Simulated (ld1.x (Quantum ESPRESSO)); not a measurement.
**PBE TM dataset for americium (Am), scalar-relativistic all-electron reference.**

Input for ld1.x (Quantum ESPRESSO) 7.5:

```
&input
   title='Am', zed=95., rel=1, dft='PBE', iswitch=3,
   config='[Rn] 5f6 6d1 7s2 7p0',
   nld=4, rlderiv=2.35, eminld=-11.0, emaxld=5.0, deld=0.04
 /
 &inputp
   pseudotype=2, tm=.true., lloc=-1, rcloc=0.90,
   nlcc=.true., rcore=0.65,
   file_pseudopw='Am.UPF', file_wfcaegen='ae.wfc', file_wfcncgen='nc.wfc', file_beta='beta', file_chi='chi'
 /
4
6S  1  0   2.00   0.00  1.65  1.65  0.0
6P  2  1   6.00   0.00  2.15  2.15  0.0
5D  3  2  10.00   0.00  1.00  1.00  0.0
5F  4  3   6.00   0.00  1.70  1.70  0.0
 &test
   configts(1)='5d10 5f6 6s2 6p6 6d1 7s2 7p0'
 /
```

Command:

```bash
ld1.x < Am.in > Am.out
```

The program printed (shortened: banner, matrices, multipoles, cross overlaps and the repeated all-electron block are left out):

```
[... start of the log left out ...]
      Wfc   5D  rcut= 0.996  Using Troullier-Martins method

      Wfc   5F  rcut= 1.684  Using Troullier-Martins method

       Warning: n=2, l=0 expected 1 nodes, found 3
       Setting wfc to zero for this iteration
       (This warning will only be printed once per wavefunction)

     ------------------- End of pseudopotential generation -------------------

     Computing logarithmic derivative in   2.34525

       Warning: n=1, l=0 expected 0 nodes, found 1
       Setting wfc to zero for this iteration
       (This warning will only be printed once per wavefunction)

       Warning: n=2, l=1 expected 0 nodes, found 1
       Setting wfc to zero for this iteration
       (This warning will only be printed once per wavefunction)

       Warning: n=4, l=3 expected 0 nodes, found 1
       Setting wfc to zero for this iteration
       (This warning will only be printed once per wavefunction)

     [... 2 repeated lines left out ...]
       (This warning will only be printed once per wavefunction)

     [... 2 repeated lines left out ...]
       (This warning will only be printed once per wavefunction)

 %%%%%%%%%%%%%%%%%%%%%%%%%%%%%%%%%%%%%%%%%%%%%%%%%%%%%%%%%%%%%%%%%%%%%%%%%%%%%%
     Error in routine run_pseudo (1):
     Errors in PS-KS equation
 %%%%%%%%%%%%%%%%%%%%%%%%%%%%%%%%%%%%%%%%%%%%%%%%%%%%%%%%%%%%%%%%%%%%%%%%%%%%%%

     stopping ...
```

The run stopped because the pseudo-atom solver did not find the valence states with the expected number of nodes, which is the usual sign of a ghost state.

The run took about 2.2 s on one core of a shared server CPU.
